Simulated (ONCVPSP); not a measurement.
PBE ONCV dataset for Po, fully relativistic all-electron reference.

| Quantity | Value |
| --- | --- |
| Element | polonium (Po) |
| Generator | ONCVPSP 4.0.1 |
| Type | optimised norm-conserving Vanderbilt (ONCV) |
| Functional | PBE |
| Relativity | fully relativistic |
| Frozen core | [Xe] 4f14 5d10 |
| Valence charge | 6 |
| Reference configuration | 6s2 6p3 (charge +1) |
| Partial waves | 6s: rc 1.40 bohr, ncon 4, nbas 9, qcut 3.6 1/bohr, 2 projectors, debl 2.1 Ha; 6p: rc 2.45 bohr, ncon 4, nbas 7, qcut 3.4 1/bohr, 2 projectors, debl 3.6 Ha |
| Local potential | polynomial inside 1.05 bohr (lpopt 2, dvloc0 2 Ha) |
| Core correction | none |

Open shells are filled in proportion to 2j + 1.

Question: Is a potential produced?

Answer: No. ONCVPSP 4.0.1 stopped with "optimize: ERROR ps0norm > uunorm, code will stop": the continuity conditions at rc already need more norm inside rc than the all-electron wave has, so norm conservation cannot be met. It happened in the s channel.

The ONCVPSP run behind this lasted 0.53 s of wall time on one thread (processor not recorded).
